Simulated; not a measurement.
Reaction (formal exchange of groups at a B–N bond): `B[NH][GeH3]` + `C[SiH2]CF` → `B[SiH](C)CF` + `[NH2][GeH3]`

Computed with an electronic-structure code on PBE0-D4/def2-TZVP structures; ΔE is electronic, products minus reactants. CCSD(T)/CBS is the MP2 limit (def2-TZVPP, def2-QZVPP) plus CCSD(T) − MP2 in def2-TZVPP, frozen cores. DFT in def2-TZVPP. For Ge outer-core shells are correlated without core-valence functions, which leaves a few kJ/mol of doubt a bond. Scalar relativity is left out up to krypton. Each species was taken in one conformer, which may not be the lowest.

```csv
level,ΔE (eV)
B97M-V,1.77
CCSD(T)/def2-SVP,1.98
```

(1) What does CCSD(T)/CBS give? (Estimate.)

Largest T1 diagnostic among the species: 0.013.

## Answers

(1) The program gave: +1.80 eV. The listed levels differ from it by -0.03, 0.18 eV.

At CCSD(T), def2-SVP lies +0.19 eV from the extrapolated value and def2-TZVPP +0.02 eV. Leaving LDA and LC-ωPBE aside and taking each functional with its dispersion term where it has one, the values, not all of them listed here, spread over 0.15 eV, from revPBE-D4 to CAM-B3LYP-D4. LDA lies +0.14 eV from PBE without D4.

CCSD(T)/CBS has its own doubt, a few kJ/mol and more with outer-core shells, so smaller differences from it don't rank the levels.

Wall times of runs on species here (7 to 13 atoms): revPBE-D4/def2-TZVPP single point (4 runs), 1.1 to 2.7 s each; CCSD(T)/def2-TZVPP single point (4 runs), 19 s to 8.8 min each. They ran on 2 to 4 threads of Arm Neoverse V1 (where recorded). Some hosts were shared with other jobs. The program was a development build.
